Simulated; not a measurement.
Gas-phase electronic energies from the program, PBE0-D4/def2-TZVP geometries. CCSD(T)/CBS adds triple-zeta CCSD(T) − MP2 to the extrapolated MP2 energy (def2 sets, frozen cores). Functionals use def2-TZVPP. B3LYP here is the variant with VWN-RPA as its local correlation; programs differ in this. For Ge outer-core shells are correlated without core-valence functions, which leaves a few kJ/mol of doubt a bond. Scalar relativity is left out up to krypton. Each species was taken in one conformer, which may not be the lowest.

Reaction (isomerisation): `NC#C[O][GeH3]` → `N=C1[CH2][GeH2][O]1`

```
             level  ΔE (kcal/mol)  difference from CCSD(T)/CBS
            PBE-D4          -49.7                         -0.3
         r2SCAN-D4          -50.8                         -1.4
           PBE0-D4          -50.1                         -0.7
          B3LYP-D4          -45.5                          3.9
           ωB97X-V          -50.4                         -1.0
           ωB97M-V          -49.0                          0.4
            B2PLYP          -46.2                          3.2
               PBE          -48.9                          0.5
            r2SCAN          -50.7                         -1.3
              PBE0          -49.5                         -0.1
             B3LYP          -44.2                          5.2
     HF/def2-TZVPP          -42.0                          7.4
    MP2/def2-TZVPP          -49.5                         -0.1
SCS-MP2/def2-TZVPP          -48.0                          1.4
   CCSD/def2-TZVPP          -48.5                          0.9
CCSD(T)/def2-TZVPP          -49.8                         -0.4
     HF/def2-QZVPP          -41.7                          7.7
    MP2/def2-QZVPP          -49.2                          0.2
SCS-MP2/def2-QZVPP          -47.7                          1.7
      HF/CBS(def2)          -41.7                          7.7
     MP2/CBS(def2)          -49.1                          0.3
    CCSD/CBS(def2)          -48.2                          1.2
       CCSD(T)/CBS          -49.4                            0
```

Largest T1 diagnostic among the species: 0.014.

In def2-TZVPP, CCSD(T) changes the Hartree–Fock value by −7.8 kcal/mol (the triples alone add −1.2 kcal/mol) and MP2 changes it by −7.5 kcal/mol. The D4 term adds −1.3 kcal/mol with B3LYP and −0.6 kcal/mol with PBE0; it sums over pairs of atoms, weighted by their polarisabilities, and B3LYP, whose exchange is more repulsive, gets the larger term.

CCSD(T)/CBS has its own doubt, a few kJ/mol and more with outer-core shells, so smaller differences from it don't rank the levels.

Wall-clock times of runs on species here (10 atoms): PBE-D4/def2-TZVPP single point (2 runs), 2.1 to 2.8 s each; B3LYP-D4/def2-TZVPP single point (2 runs), 3.6 to 5.5 s each; r2SCAN-D4/def2-TZVPP single point (2 runs), 4 to 5.5 s each; wB97M-V/def2-TZVPP single point (2 runs), 8.5 to 13 s each; MP2/def2-QZVPP single point (2 runs), 18 to 26 s each; CCSD(T)/def2-TZVPP single point (2 runs), 2.8 to 3.5 min each. They ran on 4 threads of Arm Neoverse V1 or Arm Neoverse V2. The hosts were shared, so the times are rough. The program was a development build.
